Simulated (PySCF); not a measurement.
Al2(mu-OH)2(H)4 (Al₂H₆O₂), SMILES [OH][AlH2].[OH][AlH2] (of the two monomers; the molecule is their bridged dimer), neutral, multiplicity 1. Atoms are numbered in the order given.

```xyz
10

Al     0.0000     0.0000     1.4392
Al     0.0000     0.0000    -1.4392
O      0.0000    -1.1900     0.0000
H      0.0000    -2.1491     0.0000
H      1.3870     0.0000     2.2158
H     -1.3870     0.0000     2.2158
O      0.0000     1.1900     0.0000
H      0.0000     2.1491     0.0000
H      1.3870     0.0000    -2.2158
H     -1.3870     0.0000    -2.2158
```

Coordinates come from a PBE0-D3(BJ)/def2-SVP optimisation. The geometry has at least one imaginary mode, so it is a saddle point at that level. The isomer is the one that the SMILES or the coordinates give; other isomers of the formula were not compared.

Computed with PBE/def2-TZVP (PySCF).

The molecule is in vacuum.

Computed frontier levels, gap, dipole moment and polarisability:
| Property | Value |
|---|---|
| highest occupied level | -6.39 eV |
| lowest empty level | -1.38 eV |
| orbital gap | 5.01 eV |
| dipole moment | 0.00 D |
| quadrupole, principal values (traceless, Buckingham form, about the centre of nuclear charge) | -12.28, -10.34, 22.62 D·Å |
| mean static polarisability | 61.6 bohr³ (9.12 Å³) |
| polarisability, principal values | 56.4, 60.3, 67.9 bohr³ |
